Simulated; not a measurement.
Results of a calculation; reference values are marked as such.
Neutral tennessine, 117 electrons, occupied as [Rn] 5f14 6d10 7s2 7p3 7d2 (a chosen configuration; the ground configuration is not known). Code: a radial shooting solver on a logarithmic mesh with Libxc functionals. Model: Dirac Kohn-Sham, BLYP, spin-unpolarised, spherical densities, point nucleus; open shells fill j = l - 1/2 first.

Radial electron density D(r) = 4 pi r^2 rho(r):

```
   r/bohr * D(r) (the largest magnitude, 242, reaches the edge; | marks zero)
 0.001715 |                                    *
 0.002419 |                                           *
 0.003413 |                                                 *
 0.004814 |                                                   *
 0.006791 |                                                *
 0.009579 |                                           *
  0.01351 |                                         *
  0.01921 |                                               *
   0.0271 |                                                     *
  0.03823 |                                                 *
  0.05392 |                                             *
  0.07606 |                                                      *
   0.1073 |                                               *
   0.1513 |                                       *
   0.2152 |                                          *
   0.3035 |                       *
   0.4282 |                  *
    0.604 |              *
    0.852 |       *
    1.202 |   *
    1.695 | *
     2.41 |*
      3.4 *
    4.796 *
    6.765 *
    9.543 *
    13.46 *
    18.99 *
```

D(r) has 5 maxima, at r = 0.00466, 0.0280, 0.0831, 0.195, 0.449 bohr, and minima at 0.0124, 0.0498, 0.143, 0.383 bohr, inside which lie 2.33, 10.42, 30.28, 63.88 electrons.

Run time: the run behind this took 0.3 s of wall time on one thread (processor not recorded).
